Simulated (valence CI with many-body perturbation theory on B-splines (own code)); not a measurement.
## Level structure of Ds LXXVIII

Level of theory: valence CI with perturbative core correlation (CI+MBPT): five valence electrons over a frozen Dirac-Fock core [Ar] 3d10, radial functions for each j: 11 s, 11 p, 10 d, 8 f, 5 g, 2 h, with the one-electron correlation potential Σ1 (screened to all orders), the two-electron term Σ2, the three-electron term Σ3, Breit, model QED; selected single and double excitations, second order for the rest, scaled by the run's own slope (own B-spline code, finite nucleus).

The last digits are not significant, and no measured levels were compared; by estimate large intervals hold to a few tenths of a per cent, small ones and those within an open d or f shell to about a per cent. Among the levels kept, up to 2300 cm⁻¹ of a level comes from second order outside the variational space, and about a tenth of that is noise between levels of different J, which matters for small intervals.

Levels 91 to 135 of 185, with energies above the lowest level, (4s^2 4p1/2^2 4p3/2) J=3/2. "Leading %" is the weight of the configuration and term that name the level; weights of strongly mixed levels are sums over their largest components and can fall short. In the jj column 3d3/2^4 stands for four electrons in 3d with j = 3/2. Lifetimes count E1, E2, E3, M1 and M2 decay at the calculated energies, and are blank where another channel may lead or the interval is too uncertain; long ones can be off by a factor of two.

| No. | Configuration | Term | J | E (eV) | Leading % | Lifetime | Leading jj |
| --- | --- | --- | --- | --- | --- | --- | --- |
| 91 | 4s 4p3 4f | 2F | 5/2 | 1840.4 | 34 | 63.6 fs | 4s 4p1/2^2 4p3/2 4f5/2 (86 %) |
| 92 | 4s 4p3 4f | 2D | 3/2 | 1847.6 | 35 | 59.7 fs | 4s 4p1/2^2 4p3/2 4f5/2 (91 %) |
| 93 | 4s 4p3 4f | 2G | 7/2 | 1852.2 | 21 | 75.2 fs | 4s 4p1/2^2 4p3/2 4f5/2 (72 %) |
| 94 | 4s 4p3 4f | 4G | 11/2 | 1866.7 | 52 | 1.21 ps | 4s 4p1/2^2 4p3/2 4f7/2 (99 %) |
| 95 | 4s 4p3 4f | 4F | 7/2 | 1871.7 | 28 | 575 fs | 4s 4p1/2^2 4p3/2 4f7/2 (94 %) |
| 96 | 4s 4p3 4f | 4F | 9/2 | 1872.1 | 41 | 925 fs | 4s 4p1/2^2 4p3/2 4f7/2 (89 %) |
| 97 | 4s 4p3 4f | 2F | 5/2 | 1878.3 | 31 | 640 fs | 4s 4p1/2^2 4p3/2 4f7/2 (95 %) |
| 98 | 4s2 4p 4d 4f | 4I | 9/2 | 1886.3 | 59 | 8.61 ps | 4s^2 4p1/2 4d3/2 4f5/2 (99 %) |
| 99 | 4s 4p3 4f | 2D | 3/2 | 1888.3 | 44 | 1.09 ps | 4s 4p1/2^2 4p3/2 4f7/2 (95 %) |
| 100 | 4s 4p3 4f | 2F | 7/2 | 1894.9 | 37 | 69.3 fs | 4s 4p1/2^2 4p3/2 4f7/2 (89 %) |
| 101 | 4s 4p3 4f | 2G | 9/2 | 1895.6 | 36 | 64.7 fs | 4s 4p1/2^2 4p3/2 4f7/2 (94 %) |
| 102 | 4s 4p4 | 4P | 3/2 | 1896.3 | 79 | 69.1 fs | 4s 4p1/2 4p3/2^3 (95 %) |
| 103 | 4s 4p3 4f | 2D | 5/2 | 1901.5 | 21 | 76.3 fs | 4s 4p1/2^2 4p3/2 4f7/2 (71 %) |
| 104 | 4s2 4p 4d 4f | 2F | 5/2 | 1901.8 | 27 | 119 fs | 4s^2 4p1/2 4d3/2 4f5/2 (74 %) |
| 105 | 4s2 4p 4d 4f | 4H | 7/2 | 1906.3 | 48 | 436 fs | 4s^2 4p1/2 4d3/2 4f5/2 (99 %) |
| 106 | 4s2 4p 4d 4f | 2D | 3/2 | 1911.2 | 39 | 231 fs | 4s^2 4p1/2 4d3/2 4f5/2 (97 %) |
| 107 | 4s 4p4 | 2D | 5/2 | 1913.4 | 65 | 64.1 fs | 4s 4p1/2 4p3/2^3 (94 %) |
| 108 | 4s2 4p 4d 4f | 2P | 1/2 | 1927.0 | 38 | 194 fs | 4s^2 4p1/2 4d3/2 4f5/2 (86 %) |
| 109 | 4s2 4p 4d 4f | 2G | 7/2 | 1930.4 | 38 | 21.9 fs | 4s^2 4p1/2 4d3/2 4f5/2 (93 %) |
| 110 | 4s 4p4 | 2P | 1/2 | 1931.8 | 54 | 28.9 fs | 4s 4p1/2 4p3/2^3 (82 %) |
| 111 | 4s 4p4 | 2D | 3/2 | 1932.5 | 44 | 28.6 fs | 4s 4p1/2 4p3/2^3 (91 %) |
| 112 | 4s2 4p2 5s | 4P | 1/2 | 1932.8 | 43 | 13.3 fs | 4s^2 4p1/2^2 5s (95 %) |
| 113 | 4s2 4p 4d 4f | 2F | 5/2 | 1941.9 | 39 | 22.3 fs | 4s^2 4p1/2 4d3/2 4f5/2 (92 %) |
| 114 | 4s2 4p 4d 4f | 2D | 3/2 | 1943.2 | 41 | 21.1 fs | 4s^2 4p1/2 4d3/2 4f5/2 (93 %) |
| 115 | 4s2 4p 4d 4f | 2H | 9/2 | 1952.4 | 26 | 1.01 ps | 4s^2 4p1/2 4d3/2 4f7/2 (98 %) |
| 116 | 4s2 4p 4d 4f | 4G | 7/2 | 1954.0 | 25 | 681 fs | 4s^2 4p1/2 4d3/2 4f7/2 (97 %) |
| 117 | 4s2 4p 4d 4f | 4D | 5/2 | 1958.5 | 25 | 486 fs | 4s^2 4p1/2 4d3/2 4f7/2 (96 %) |
| 118 | 4s2 4p 4d 4f | 4I | 11/2 | 1960.2 | 33 | 1.62 ps | 4s^2 4p1/2 4d3/2 4f7/2 (97 %) |
| 119 | 4s2 4p 4d 4f | 4P | 3/2 | 1962.9 | 30 | 999 fs | 4s^2 4p1/2 4d3/2 4f7/2 (98 %) |
| 120 | 4s 4p2 4d2 | 4F | 9/2 | 1966.9 | 33 | 244 fs | 4s 4p1/2^2 4d5/2^2 (94 %) |
| 121 | 4s 4p2 4d2 | 2D | 5/2 | 1975.8 | 22 | 250 fs | 4s 4p1/2^2 4d5/2^2 (95 %) |
| 122 | 4s2 4p 4d 4f | 2F | 7/2 | 1986.2 | 14 | 49.4 fs | 4s 4p1/2^2 4d5/2^2 (54 %) |
| 123 | 4s 4p2 4d2 | 2D | 3/2 | 1987.5 | 27 | 241 fs | 4s 4p1/2^2 4d5/2^2 (96 %) |
| 124 | 4s2 4p 4d 4f | 2F | 7/2 | 1988.7 | 15 | 30.9 fs | 4s^2 4p1/2 4d3/2 4f7/2 (50 %) |
| 125 | 4s2 4p 4d 4f | 2G | 9/2 | 1990.4 | 31 | 23.5 fs | 4s^2 4p1/2 4d3/2 4f7/2 (92 %) |
| 126 | 4s 4p2 4d2 | 4P | 1/2 | 1995.5 | 41 | 248 fs | 4s 4p1/2^2 4d5/2^2 (97 %) |
| 127 | 4s2 4p 4d 4f | 2D | 5/2 | 1995.6 | 33 | 20.4 fs | 4s^2 4p1/2 4d3/2 4f7/2 (93 %) |
| 128 | 4s2 4p2 4d | 2D | 3/2 | 2006.0 | 29 | 23.2 fs | 4s^2 4p3/2^2 4d3/2 (90 %) |
| 129 | 4s2 4p2 4d | 2F | 7/2 | 2007.2 | 41 | 38.7 fs | 4s^2 4p3/2^2 4d3/2 (99 %) |
| 130 | 4s2 4p2 4d | 2F | 5/2 | 2007.3 | 27 | 31.8 fs | 4s^2 4p3/2^2 4d3/2 (96 %) |
| 131 | 4s2 4p2 4d | 4P | 1/2 | 2009.1 | 49 | 24.8 fs | 4s^2 4p3/2^2 4d3/2 (93 %) |
| 132 | 4s2 4p2 4d | 2D | 3/2 | 2023.2 | 70 | 33.6 fs | 4s^2 4p3/2^2 4d3/2 (97 %) |
| 133 | 4s2 4p2 5p | 2P° | 1/2 | 2034.5 | 47 | 24.3 fs | 4s^2 4p1/2^2 5p1/2 (100 %) |
| 134 | 4s2 4p 4d 4f | 4H | 9/2 | 2069.6 | 32 | 283 fs | 4s^2 4p1/2 4d5/2 4f5/2 (98 %) |
| 135 | 4s2 4p 4d 4f | 4G | 7/2 | 2070.3 | 28 | 265 fs | 4s^2 4p1/2 4d5/2 4f5/2 (98 %) |

Where two levels of one J and parity lie close, their mixing, g and order are uncertain.

The calculation behind this needed 5.4 min on one thread of Arm Neoverse V1. The host was shared with other jobs, which can slow a run.
